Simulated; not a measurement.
Level of theory: frozen-core fic-MRCISD+Q@CASSCF(2e,2o)/cc-pVTZ // PBE0-D3(BJ)/def2-TZVP.

Input:
```yaml
crystal:
  periodic: [false, false, false]
  atoms:
    - { symbol: C, position_ang: [1.266252, -0.138035, -0.252416] }
    - { symbol: Si, position_ang: [-0.514856, 0.009924, 0.021602] }
    - { symbol: H, position_ang: [2.319096, -0.018058, -0.052488] }
    - { symbol: H, position_ang: [-0.893787, -0.561834, 1.343967] }
    - { symbol: H, position_ang: [-1.239376, -0.729751, -1.044701] }
    - { symbol: H, position_ang: [-0.93733, 1.437752, -0.015963] }
basis:
  gaussian: { orbitals: cc-pVTZ }
correlation:
  method: fic_mrcisd_q
  active_space: { window: { electrons: 2, orbitals: 2 } }
magnetization:
  spin_polarized: false
  initial_magnetization: 2
```

Output:

```
WARN dft: RAYON_NUM_THREADS=2 ignored (pool sized by the plan → 2); use --threads N
Functional definition: HF
679 factors; integrals over basis functions are off by at most 1.2e-3 eV
mean field evaluation 1: about -8952.2688 eV, gradient 1.5e1 eV
mean field evaluation 2: about -8952.2768 eV, gradient 1.5e1 eV
mean field evaluation 4: about -8953.9648 eV, gradient 2.7e0 eV
mean field evaluation 8: about -8953.9982 eV, gradient 1.5e-1 eV
mean field -8953.99877295 eV, -329.0533856674 hartree, gradient 7.9e-6 eV, S^2 2.000000; 0 other end points of the search recorded, 0 dependent functions left out
reference -8953.99877295 eV, -329.0533856674 hartree; 13, 11 occupied and 107, 109 virtual orbitals, 679 factors
state -8953.99877295 eV, -329.0533856674 hartree
contracted CI cycle   1: correlation 0.00000000 eV, 0.0000000000 hartree, residual 2.52e1 eV
contracted CI cycle   2: correlation -6.98465186 eV, -0.2566812216 hartree, residual 3.25e0 eV
contracted CI cycle   3: correlation -7.11386204 eV, -0.2614296080 hartree, residual 7.64e-1 eV
contracted CI cycle   4: correlation -7.12146964 eV, -0.2617091821 hartree, residual 2.31e-1 eV
contracted CI cycle   5: correlation -7.12236799 eV, -0.2617421960 hartree, residual 8.09e-2 eV
contracted CI cycle   6: correlation -7.12246862 eV, -0.2617458939 hartree, residual 2.48e-2 eV
contracted CI cycle   7: correlation -7.12247746 eV, -0.2617462188 hartree, residual 7.24e-3 eV
contracted CI cycle   8: correlation -7.12247812 eV, -0.2617462433 hartree, residual 1.95e-3 eV
contracted CI cycle   9: correlation -7.12247817 eV, -0.2617462450 hartree, residual 5.34e-4 eV
state -8953.99877295 eV, -329.0533856674 hartree; corrected -8961.90889239 eV, -329.3440771954 hartree
Total energy: -8961.90889239 eV, -329.3440771954 hartree
```
